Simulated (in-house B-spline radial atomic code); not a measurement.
No. Computed with a B-spline radial atomic code. Model: all-electron spherical atom, spin shells full or empty, radial basis limit, no spin-orbit coupling, Breit or QED, empty-state partial waves extrapolated as (l+1/2)^-4, RPA, G0W0 and static COHSEX of the highest shell as one setting changes (uncorrelated shells keep exact exchange).

Without the two-electron picture change, core correlation of heavy ions comes too large.

Given: element No; charge 0; filled core Rn; hamiltonian one-electron scalar X2C; mean-field start r2SCAN; highest l of empty states 9; nuclear rms radius 5.8989 fm; highest mean-field shell 7s.

Shell: 5f 7 7, 7s 1 1 (electrons up and down).

| natural log step of frequency grid | RPA correlation energy (hartree) | G0W0 level (eV) | G0W0 minus most complete (meV) | RPA minus most complete (millihartree) | linearised minus solved G0W0 (meV) |
| --- | --- | --- | --- | --- | --- |
| 0.25 | -9.8616 | -6.7587 | 0 | 0 | -15.5 |
| 0.4 | -9.8616 | -6.7587 | 0 | 0 | -15.5 |
| 0.6 | -9.8616 | -6.7587 | 0 | 0 | -15.5 |
| 0.9 | -9.8617 | -6.7588 | -0.1 | -0.1 | -15.8 |
| 1.3 | ? | ? | ? | ? | ? |
| 1.8 | ? | ? | ? | ? | ? |
| 2.5 | -9.869 | -6.6862 | 72.5 | -7.3 | -11.8 |
| 3.5 | -9.7265 | -6.5854 | 173.3 | 135.1 | 35.4 |

What follows for natural log step of frequency grid = 1.8?

RPA correlation energy -9.8309 hartree; G0W0 level -6.7333 eV; G0W0 minus most complete 25.3 meV; RPA minus most complete 30.8 millihartree; linearised minus solved G0W0 -10.3 meV.

What follows for natural log step of frequency grid = 1.3?

RPA correlation energy -9.8599 hartree; G0W0 level -6.7616 eV; G0W0 minus most complete -2.9 meV; RPA minus most complete 1.7 millihartree; linearised minus solved G0W0 -14.4 meV.

Run times: 8 timed runs behind this needed 2.5 to 11 s of wall time each (median 3.9 s), on one thread of Arm Neoverse V1. The hosts were shared with other jobs.
